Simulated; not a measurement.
Consider the formal exchange of groups at a B–N bond: `BN1[SiH2]C1F` + `NC=[Se]` → `BC(N)=[Se]` + `FC1N[SiH2]1`.

Computed with an electronic-structure code on PBE0-D4/def2-TZVP structures; ΔE is electronic, products minus reactants. CCSD(T)/CBS is the MP2 limit (def2-TZVPP, def2-QZVPP) plus CCSD(T) − MP2 in def2-TZVPP, frozen cores. DFT in def2-TZVPP. B3LYP here is the variant with VWN-RPA as its local correlation; programs differ in this. For Se outer-core shells are correlated without core-valence functions, which leaves a few kJ/mol of doubt a bond. Scalar relativity is left out up to krypton. Each species was taken in one conformer, which may not be the lowest. Close contacts that the SMILES don't draw, and that count in the energies: Se···B 2.27 Å in `BC(N)=[Se]`.

Q: Is it downhill or uphill in electronic energy at CCSD(T)/CBS, and by how much? (An estimate is asked.)

A: Computed: Uphill: ΔE = +0.77 eV.

Q: What do these levels give: B3LYP-D4, B2PLYP, B3LYP, MP2/def2-TZVPP, CCSD(T)/def2-TZVPP, CCSD/CBS(def2)? (Estimate.)

A: The calculation gave: B3LYP-D4 0.81, B2PLYP 0.82, B3LYP 0.83, MP2/def2-TZVPP 0.75, CCSD(T)/def2-TZVPP 0.79, CCSD/CBS(def2) 0.81 eV.

Largest T1 diagnostic among the species: 0.018.

In def2-TZVPP, CCSD(T) changes the Hartree–Fock value by −0.33 eV (the triples alone add −0.04 eV) and MP2 changes it by −0.36 eV. From PBE to PBE0 (25 % exact exchange), in def2-TZVPP and without D4, ΔE moves by +0.05 eV.

Wall-clock times of runs on species here (6 to 10 atoms): PBE0-D4/def2-TZVPP single point (4 runs), 2.2 to 3.7 s each on 2 to 4 threads; PBE0-D4/def2-TZVP vibrational analysis (3 runs), 59 to 98 s each on 2 threads. They ran on Arm Neoverse V1 or Intel Xeon Platinum 8488C. The hosts were shared, and the program was a development build.
